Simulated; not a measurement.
An input meant for MoClO₃, that is [MoO3Cl]- with one electron fewer (charge 0, doublet; scaled by 1.12).

```yaml
crystal:
  periodic: [false, false, false]
  atoms:
    - {symbol: Mo, position_ang: [0.068166, 0.118017, 0.049059]}
    - {symbol: O, position_ang: [0.078885, 0.096857, 1.982483]}
    - {symbol: O, position_ang: [1.886835, 0.129144, -0.607425]}
    - {symbol: O, position_ang: [-0.853882, 1.698827, -0.575052]}
    - {symbol: Cl, position_ang: [-1.180015, -2.042834, -0.849076]}
basis:
  gaussian: {orbitals: cc-pVTZ-PP, final_grid: {core_spheres: 20, valence_spheres: 16, degree: 47}}
magnetization: {spin_polarized: true, initial_magnetization: 1}
hamiltonian: {xc: {name: wB97}, pseudopotentials: {relativity: none}}
scf: {omitted_lower_state_checks: [starts]}
```

```sh
$ dft run in.yaml --threads 4 --pin off --events-out ev --progress --plain --max-ram 3916MiB
```

It prints (some lines left out):

```
Functional definition: wB97
Error: [file] the basis set cc-pVTZ-PP has no functions for O
```

Q: Something in this input is off. What?

A: The basis set is misnamed or doesn't suit the job. The program refused the input.

Time and hardware: the calculation behind this (5 atoms in its input) lasted 0.1 s of wall time on 4 threads of Arm Neoverse V1. The host was shared with other jobs. The program was a development build.
